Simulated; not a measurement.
Values are calculated unless marked as measured or tabulated.
All-electron atom: Hs8+ in [Rn] 5f14 (the NIST ground configuration).

Code: a radial shooting solver on a logarithmic mesh with Libxc functionals. Model: scalar-relativistic Kohn-Sham, SCAN, spin-polarised, spherical densities, finite nucleus; meta-GGA in the generalised Kohn-Sham scheme; Fermi nuclear charge, rms radius 5.97 fm (estimated from 0.836 A^(1/3) + 0.57 fm).

Energy parts (eV):
total: -1156962.75
kinetic: 1486160.22
electron-nucleus: -3032259.84
Hartree: 406383.82
exchange-correlation: -17246.95

Orbitals (lengths in bohr, moments of r in powers of bohr):
orbital,occ.,eigenvalue (eV),<r^4>,<1/r>
1s,2,-174401.6,7.846e-08,170.6
2s,2,-35003.17,9.783e-06,40.34
2p,6,-26988.47,0.00001108,29.85
3s,2,-9376.417,0.0003459,14.51
3p,6,-7220.423,0.0004872,11.66
3d,10,-5803.152,0.0003900,10.55
4s,2,-2703.180,0.006515,6.347
4p,6,-2003.187,0.01014,5.275
4d,10,-1460.802,0.01240,4.730
4f,14,-943.0947,0.01165,4.375
5s,2,-750.2218,0.09831,2.976
5p,6,-521.1328,0.1731,2.476
5d,10,-326.9271,0.3056,2.110
5f,14,-148.4178,0.8733,1.650
6s,2,-207.9358,1.824,1.330
6p,6,-148.3514,3.957,1.053

The highest occupied level is 6p at -148.35 eV. The electron density at the nucleus is 2.819e+07 e/bohr^3 (large components only). The density falls to 0.001 e/bohr^3 at r = 2.58 bohr. Summed over all electrons, <r^2> = 32.70 bohr^2, which gives a Langevin (diamagnetic) susceptibility term of -25.9 x 10^-6 cm^3/mol.

Run time: the calculation behind this needed 0.4 s (wall time) on one thread (processor not recorded).
